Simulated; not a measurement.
Values are calculated unless marked as measured or tabulated.
Re, configuration [Xe] 4f14 5d5 6s2. Code: a radial shooting solver on a logarithmic mesh with Libxc functionals. Model: scalar-relativistic Kohn-Sham, SCAN, spin-unpolarised, spherical densities, finite nucleus; meta-GGA in the generalised Kohn-Sham scheme; Fermi nuclear charge, rms radius 5.3698 fm.

Normalised radial functions P(r) = r R(r), r in bohr:

r	4p	4d	4f
0.000919	0.0041	0.0000	0.0000
0.001266	0.0070	0.0000	0.0000
0.001743	0.0119	0.0001	0.0000
0.0024	0.0203	0.0002	0.0000
0.003305	0.0344	0.0005	0.0000
0.004552	0.0579	0.0012	0.0000
0.006268	0.0962	0.0028	0.0000
0.008564	0.1550	0.0064	0.0001
0.01179	0.2450	0.0147	0.0002
0.01624	0.3693	0.0332	0.0005
0.02237	0.5184	0.0723	0.0017
0.0308	0.6509	0.1496	0.0052
0.04242	0.6763	0.2883	0.0152
0.05841	0.4677	0.5019	0.0414
0.08044	-0.0474	0.7569	0.1044
0.1108	-0.7010	0.9167	0.2373
0.1526	-0.9883	0.7426	0.4747
0.2101	-0.4023	0.0686	0.8108
0.2893	0.8341	-0.8970	1.1555
0.3984	1.6704	-1.5362	1.3350
0.5487	1.4384	-1.4188	1.2310
0.7556	0.6830	-0.8205	0.9091
1.041	0.1769	-0.2947	0.5330
1.422	0.0235	-0.0631	0.2465
1.958	0.0012	-0.0066	0.0833
2.696	0.0000	-0.0003	0.0201
3.713	0.0000	0.0000	0.0030
5.113	0.0000	0.0000	0.0003
7.041	0.0000	0.0000	0.0000
9.697	0.0000	0.0000	0.0000
13.35	0.0000	0.0000	0.0000

4p: eigenvalue -454.93 eV, 2 radial nodes at r = 0.0786, 0.235 bohr, <r> = 0.468 bohr, 90 % of the charge inside 0.680 bohr. 4d: eigenvalue -259.24 eV, 1 radial node at r = 0.215 bohr, <r> = 0.500 bohr, 90 % of the charge inside 0.749 bohr. 4f: eigenvalue -42.964 eV, 0 radial nodes, <r> = 0.580 bohr, 90 % of the charge inside 0.953 bohr.

Empty levels of this run are not shown, since the potential may be unsettled where no density lies.

Time and hardware: the calculation behind this needed 0.2 s on one thread of Arm Neoverse N1. The host was shared with other jobs.
